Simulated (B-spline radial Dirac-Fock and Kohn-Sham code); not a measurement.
**Fm⁺: scattering cross sections and density moments**

System: fermium as Fm⁺ in the configuration [Rn] 5f11 6d1 7s1 (an excited configuration).

Calculated with a radial B-spline solver, using Dirac-Fock densities.

| Property | Result |
| --- | --- |
| Sum of ⟨r⟩ | 54.81 bohr |
| Sum of ⟨r²⟩ | 71.83 bohr² |
| Sum of ⟨1/r⟩ | 920.00 per bohr |
| Langevin diamagnetic susceptibility | -56.9 × 10⁻⁶ cm³/mol |
| Lamb shielding (α²/3)Σ⟨1/r⟩ | 16330 ppm |

Coherent scattering is the Thomson cross section weighted by f₀², without anomalous dispersion; incoherent scattering is Klein-Nishina weighted by S. The Lamb formula is the non-relativistic shielding expression. Electron correlation is left out.

```
hν (keV)  coherent (b)  incoherent (b)  incoherent per electron (b)
       1          6312           1.232                       0.0124
       5          4243           9.697                       0.0980
  8.0478          3112           14.68                        0.148
      20          1303           27.08                        0.274
      50         376.6           37.56                        0.379
     100         124.8           39.91                        0.403
     200         37.95           36.60                        0.370
    1000         1.914           20.62                        0.208
```

Incoherent scattering overtakes coherent scattering between 200 and 1000 keV.
